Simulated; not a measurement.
Species: Fr I. Configuration: [Rn] 7s1 (the NIST ground configuration).

Calculated with a radial shooting solver on a logarithmic mesh with Libxc functionals: non-relativistic Kohn-Sham, exchange-only B88, spin-polarised, spherical densities, point nucleus; open shells are filled with parallel spins first (spin-orbit coupling, left out, can overturn this in heavy ions); relativity is left out, which matters for an element this heavy.

Energy parts (eV):
| part | energy |
|---|---|
| total | -611600.13 |
| kinetic | 611600.13 |
| electron-nucleus | -1452891.22 |
| Hartree | 240422.41 |
| exchange | -10731.46 |

Orbitals (lengths in bohr, moments of r in powers of bohr; <r^-3> diverges for s and p1/2):
\begin{tabular}{lrrrrr}
orbital & occ. & eigenvalue (eV) & <r^4> & <r^-3> & <r^2> \\ \hline
1s up & 1 & -89404.88 & 4.108e-07 & - & 0.0004039 \\
1s down & 1 & -89404.88 & 4.108e-07 & - & 0.0004039 \\
2s up & 1 & -15293.00 & 0.00006494 & - & 0.006232 \\
2s down & 1 & -15293.00 & 0.00006494 & - & 0.006232 \\
2p up & 3 & -14763.80 & 0.00004039 & 23620 & 0.004583 \\
2p down & 3 & -14763.80 & 0.00004039 & 23620 & 0.004583 \\
3s up & 1 & -3754.618 & 0.002132 & - & 0.03792 \\
3s down & 1 & -3754.617 & 0.002132 & - & 0.03792 \\
3p up & 3 & -3499.134 & 0.001862 & 5272 & 0.03470 \\
3p down & 3 & -3499.133 & 0.001862 & 5272 & 0.03470 \\
3d up & 5 & -3021.813 & 0.001206 & 952.4 & 0.02642 \\
3d down & 5 & -3021.812 & 0.001206 & 952.4 & 0.02642 \\
4s up & 1 & -893.9658 & 0.04347 & - & 0.1747 \\
4s down & 1 & -893.9642 & 0.04347 & - & 0.1747 \\
4p up & 3 & -778.8556 & 0.04546 & 1315 & 0.1767 \\
4p down & 3 & -778.8539 & 0.04546 & 1315 & 0.1767 \\
4d up & 5 & -565.1285 & 0.04943 & 215.2 & 0.1789 \\
4d down & 5 & -565.1268 & 0.04943 & 215.2 & 0.1789 \\
4f up & 7 & -271.8216 & 0.05832 & 52.63 & 0.1788 \\
4f down & 7 & -271.8199 & 0.05832 & 52.63 & 0.1788 \\
5s up & 1 & -175.9821 & 0.8759 & - & 0.7876 \\
5s down & 1 & -175.9778 & 0.8758 & - & 0.7876 \\
5p up & 3 & -134.0997 & 1.117 & 282.7 & 0.8796 \\
5p down & 3 & -134.0945 & 1.117 & 282.8 & 0.8796 \\
5d up & 5 & -62.9464 & 2.200 & 35.98 & 1.191 \\
5d down & 5 & -62.9383 & 2.199 & 35.98 & 1.191 \\
6s up & 1 & -21.7330 & 29.20 & - & 4.439 \\
6s down & 1 & -21.7066 & 28.74 & - & 4.417 \\
6p up & 3 & -11.6270 & 60.53 & 36.10 & 6.185 \\
6p down & 3 & -11.5520 & 56.95 & 36.59 & 6.057 \\
7s up & 1 & -1.8745 & 3130 & - & 44.71 \\
\end{tabular}

The highest occupied level is 7s up at -1.875 eV. The electron density at the nucleus is 4.744e+05 e/bohr^3.

Cost: the calculation behind this took 0.45 s of wall time on one thread (processor not recorded).
